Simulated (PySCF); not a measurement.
# NMR problem set

[PySCF 2.14: couplings computed with B3LYP/pcJ-1 (spin–dipole term left out of most H,H and C,H couplings); geometry from GFN2-xTB; shielding tensors at PBE0/pcSseg-1 (GIAO); a single conformation; non-relativistic; fast rotation and ring inversion assumed for equivalent nuclei; no solvent model]

References, each an isolated molecule treated in the same way: 1H (31.72 ppm), 13C (186.93 ppm) vs TMS. Multiplet labels drop J under 1 Hz and among equivalent protons, and merge close values. Unscaled 3J(H,H) run several per cent high. Splittings of carbon signals by F and P are missing where no couplings were computed. Where no couplings were computed, multiplicities follow the n + 1 count of equivalent neighbours, and m marks all less simple cases (inequivalent or close neighbours, rings, F or P nearby). Shifts are as computed. Against solution values, carbons near 30 ppm lie about +3 ppm off and those near 130 ppm about +5 ppm. Of 1211 compounds with measured shifts, 218 miss one by over three times the rms of a fit or turn the order of signals round; such compounds aren't used in these exercises.

Q: C5H8F2O3. 1H NMR (400 MHz, computed): δ 6.89 (m, 1H), 5.22 (m, 1H), 3.96 (m, 1H), 3.96 (m, 1H), 3.85 (m, 1H), 3.75 (m, 1H), 3.66 (m, 1H), 3.57 (m, 1H). 13C{1H} NMR (computed): δ 122.0 (CH), 98.2 (CH), 73.0 (CH2), 69.4 (CH2), 69.3 (CH2). Identify the compound.

A: SMILES FC(F)O[C@@H]1COCCO1. Rings plus π bonds: 1 (1 ring in the answer). 5 carbon signals for 5 carbons: no two carbons are equivalent. Carbon types of the structure: 2 × CH, 3 × CH2, which accounts for all hydrogens. δC 122.0: sp3 CH bonded to 2 F and O; 3 electronegative neighbours deshield it. δC 98.2: sp3 carbon bearing two oxygens; 2 electronegative neighbours deshield it. δC 73.0, 69.4, 69.3: sp3 CH2 bonded to O; deshielded by the electronegative neighbour. δH 5.22: hydrogen on an sp3 carbon bearing two oxygens; its carbon carries O, hence the downfield position.

This is the structure that produced the data.

Q: C4H8O2. 1H NMR (300 MHz, computed): δ 3.85 (s, 3H), 2.34 (q, J = 7.9 Hz, 2H), 1.12 (t, J = 7.9 Hz, 3H). 13C{1H} NMR (computed): δ 181.2, 53.6, 30.3, 10.6. What is it?

A: `CCC(=O)OC`. Rings plus π bonds: 1 (no ring in the answer). 4 carbon signals for 4 carbons: no two carbons are equivalent. Carbon types of the structure: 1 × C, 1 × CH2, 2 × CH3, which accounts for all hydrogens. δC 181.2: ester carbonyl carbon; lone-pair donation from the attached heteroatom keeps it upfield of a ketone carbonyl. δC 30.3: sp3 CH2 α to a carbonyl; the adjacent C=O deshields it moderately. δC 10.6: methyl carbon; saturated and bonded to C and H only. δH 3.85: hydrogen on a methyl carbon bonded to O; its carbon carries O, which withdraws density. The protons at 1.12 and 2.34 share a coupling of 7.9 Hz (vicinal).

The shifts were computed for this structure.

Wall times: PBE0/pcSseg-1 NMR shielding (2 runs, 14 to 18 atoms), 18 to 33 s each; B3LYP/pcJ-1 indirect spin-spin coupling (14 atoms), 28 s. They ran on one thread (processor not recorded). This isn't a like-for-like benchmark.
